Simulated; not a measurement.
C₂H₇GaO₂S, SMILES `C[O][Ga]([SH])[O]C`. The species carries charge 0 and has multiplicity 1. All single points use the PBE0-D4/def2-TZVP geometry. It is one conformer, not always the lowest.

```xyz
13

C     0.027    2.508    0.001
O    -1.018    1.575    0.167
Ga   -0.737   -0.171    0.118
S    -2.395   -1.569    0.381
O     0.930   -0.714   -0.154
C     1.301   -2.068   -0.212
H     0.098    3.141    0.891
H     1.003    2.037   -0.163
H    -0.191    3.151   -0.858
H    -3.271   -0.559    0.519
H     2.002   -2.298    0.598
H     1.800   -2.273   -1.165
H     0.452   -2.759   -0.124
```

Question: What is the dipole moment at r2SCAN/def2-TZVPP? (Best estimate.)

Answer: The calculation gave: 0.44 D, with components (0.42, -0.12, -0.06) D in this frame, pointing from negative to positive charge.

Question: And with PBE, B3LYP, ωB97M-V? (Estimate.)

Answer: The calculation gave: PBE 0.44 D, B3LYP 0.47 D, ωB97M-V 0.46 D.

Question: Give the Mulliken charges with r2SCAN, B3LYP, ωB97M-V in def2-TZVPP. (Estimate.)

Answer: The calculation gave: 
| atom | r2SCAN | B3LYP | ωB97M-V |
| --- | --- | --- | --- |
| C1 | 0.02 | -0.11 | -0.16 |
| O2 | -0.40 | -0.39 | -0.39 |
| Ga3 | 0.58 | 0.58 | 0.57 |
| S4 | -0.26 | -0.26 | -0.25 |
| O5 | -0.40 | -0.40 | -0.40 |
| C6 | 0.03 | -0.11 | -0.15 |
| H7 | 0.05 | 0.09 | 0.11 |
| H8 | 0.06 | 0.10 | 0.11 |
| H9 | 0.05 | 0.09 | 0.11 |
| H10 | 0.12 | 0.12 | 0.13 |
| H11 | 0.05 | 0.10 | 0.11 |
| H12 | 0.05 | 0.10 | 0.11 |
| H13 | 0.04 | 0.08 | 0.09 |

B3LYP here is the variant with VWN-RPA as its local correlation; programs differ in this.

Computed with an electronic-structure code.

Wall times of runs on this molecule (13 atoms): PBE0-D4/def2-TZVPP single point, 4.4 s; wB97M-V/def2-TZVPP single point, 11 s; PBE0-D4/def2-TZVP relaxation, 32 s. They ran on one NVIDIA H100 GPU, with 2 threads of AMD EPYC 7R13. The hosts and some GPUs were shared with other jobs. The program was a development build.
